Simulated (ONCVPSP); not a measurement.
# Building the ONCV potential for Au (Z = 79) (PBEsol, scalar-relativistic).

```json
{
  "Element": "gold",
  "Generator": "ONCVPSP 4.0.1",
  "Type": "optimised norm-conserving Vanderbilt (ONCV)",
  "Functional": "PBEsol",
  "Relativity": "scalar-relativistic",
  "Frozen core": "[Kr] 4d10",
  "Valence charge": "33",
  "Reference configuration": "4f14 5s2 5p6 5d10 6s1",
  "Partial waves": "5s+6s: rc 1.25 bohr, ncon 5, nbas 8, qcut 8.1 1/bohr, 2 projectors; 5p: rc 1.40 bohr, ncon 3, nbas 6, qcut 10.6 1/bohr, 2 projectors, debl 2 Ha; 5d: rc 2.35 bohr, ncon 4, nbas 9, qcut 5.2 1/bohr, 2 projectors, debl 1.2 Ha; 4f: rc 1.00 bohr, ncon 4, nbas 9, qcut 17.4 1/bohr, 2 projectors, debl 1.9 Ha",
  "Local potential": "polynomial inside 0.90 bohr (lpopt 2, dvloc0 6 Ha)",
  "Core correction": "polynomial model core, fcfact 0.45"
}
```

All-electron outer shells of the reference configuration (PBEsol, scalar-relativistic, ld1.x):

| shell | level (eV) | outermost node (bohr) | outermost maximum (bohr) |
| --- | --- | --- | --- |
| 4d | -325.75 | 0.20 | 0.41 |
| 5s | -108.44 | 0.48 | 0.84 |
| 4f | -81.19 | – | 0.37 |
| 5p | -59.80 | 0.52 | 0.96 |
| 5d | -6.90 | 0.56 | 1.21 |
| 6s | -5.80 | 1.11 | 2.32 |

**Question.** Is a potential produced?

**Answer.** No. ONCVPSP 4.0.1 stopped with "ERROR pspot: first pseudo wave function has node, program will stop": the optimised pseudo-wave of the first projector has a node, so the radial equation cannot be inverted for a potential. It happened in the s channel.

Timing: the ONCVPSP run behind this lasted 0.17 s of wall time on one thread (processor not recorded).
